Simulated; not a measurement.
The same ligand exchange along the group Mg, Zn, Cd.

Isolated molecules relaxed with PBE0-D4/def2-TZVP; ΔE leaves out vibrations. CCSD(T)/CBS is the MP2 limit (def2-TZVPP, def2-QZVPP) plus CCSD(T) − MP2 in def2-TZVPP, frozen cores. This one scheme is used for every species. Elements past krypton have def2 core potentials. For Br, Cd, Mg outer-core shells are correlated without core-valence functions, which leaves a few kJ/mol of doubt a bond. Scalar relativity is left out up to krypton. One conformer a species, not always the lowest.

Problem. Order these by ΔE at CCSD(T)/CBS, lowest first. (An estimate is asked.)
A. `[NH2][Zn][Br]` + CH₃OH → `C[O][Zn][NH2]` + HBr
B. `[NH2][Cd][Br]` + CH₃OH → `C[O][Cd][NH2]` + HBr
C. `[NH2][Mg][Br]` + CH₃OH → `C[O][Mg][NH2]` + HBr

Solution. C (+92.9 kJ/mol), A (+123.3 kJ/mol), B (+150.9 kJ/mol).

Largest T1 diagnostic: 0.016, for `C[O][Zn][NH2]`.

Wall times of runs on species here: CCSD(T)/def2-QZVPP single point (2 runs), 6.5 to 87 s each. They ran on 2 threads of AMD EPYC 7R13 (where recorded). Some shared hosts; development build.
